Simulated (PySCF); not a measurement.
r2SCAN on Po⁻ (polonium, charge -1), [Xe] 4f14 5d10 6s2 6p5, 2P determinant. All numbers are calculated (PySCF 2.14, scalar relativity through the core potential, in aug-cc-pVQZ-PP with one added diffuse shell each of s, p, d, f, g type with ECP60MDF (8s8p6d4f3g, 117 functions)).

```
cycle= 1 E= -237.971144690831  delta_E= -0.00912  |g|= 0.0241  |ddm|= 0.569
cycle= 2 E= -237.971147140084  delta_E= -2.45e-06  |g|= 0.0291  |ddm|= 0.117
cycle= 3 E= -237.971571003534  delta_E= -0.000424  |g|= 0.00199  |ddm|= 0.0719
cycle= 4 E= -237.971575398964  delta_E= -4.4e-06  |g|= 0.000593  |ddm|= 0.0056
cycle= 5 E= -237.971576096086  delta_E= -6.97e-07  |g|= 0.000125  |ddm|= 0.00297
cycle= 6 E= -237.971576137845  delta_E= -4.18e-08  |g|= 5.28e-05  |ddm|= 0.000819
cycle= 7 E= -237.971576143555  delta_E= -5.71e-09  |g|= 7.53e-06  |ddm|= 0.000315
cycle= 8 E= -237.971576143757  delta_E= -2.02e-10  |g|= 3.42e-07  |ddm|= 7.09e-05
converged SCF energy = -237.971576143757  <S^2> = 0.75813315  2S+1 = 2.0081167
```

Highest occupied orbital energy: 0.581 eV; ⟨L²⟩ = 2.04; populations by l: s 4.00, p 11.00, d 10.00, f 0.00.

Task: Can this result be used?

Result: With care. The calculation finished and met its thresholds. Energies and moments cover only the electrons outside the core potential. Spin-orbit coupling, absent here, splits the open shell strongly. At r2SCAN the highest occupied level has a positive energy, so only the finite basis holds that electron; in a semilocal or global hybrid functional this comes from self-interaction and does not mean that the real anion is unbound.
